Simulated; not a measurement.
Fractional charge and spin in the 6d shell of hassium: the spin-up occupation runs from 3 to 4 and the spin-down occupation from 0 to 1; the fullest corner is Hs2+, [Rn] 5f14 7s(up 0.5, down 0.5) 6d(up 4, down 1). Calculated with a radial shooting solver on a logarithmic mesh with Libxc functionals: scalar-relativistic Kohn-Sham, r2SCAN, spin-polarised, spherical densities, finite nucleus; meta-GGA in the generalised Kohn-Sham scheme; Fermi nuclear charge, rms radius of each element as measured or else 0.836 A^(1/3) + 0.57 fm. Energy (eV) minus the two flat planes that join the four corners (they meet along the diagonal where the two added fractions sum to one electron); zero is where a piecewise linear energy would lie.

down \ up,3,3.25,3.5,3.75,4
0,0.000,-1.092,-1.450,-1.082,0.000
0.25,-1.034,-1.346,-0.936,0.187,-0.953
0.5,-1.376,-0.921,0.244,-0.856,-1.268
0.75,-1.029,0.181,-0.877,-1.249,-0.947
1,0.000,-1.013,-1.343,-1.001,0.000

Corners above the fullest one (they belong to Hs3+ and the next ion): (up 4, down 0) 26.684 eV, (up 3, down 1) 29.515 eV, (up 3, down 0) 68.058 eV. With half an added electron in each spin the energy lies 0.244 eV from the planes, and with half an added electron in spin up alone -1.450 eV. The planes are only a guide here: the flat-plane condition holds for ground states with one frontier orbital, while this shell is degenerate and averaged over m.

Time and hardware: 25 timed runs behind this took 0.41 to 5.5 s of wall time each (median 0.43 s), on one thread (processor not recorded).
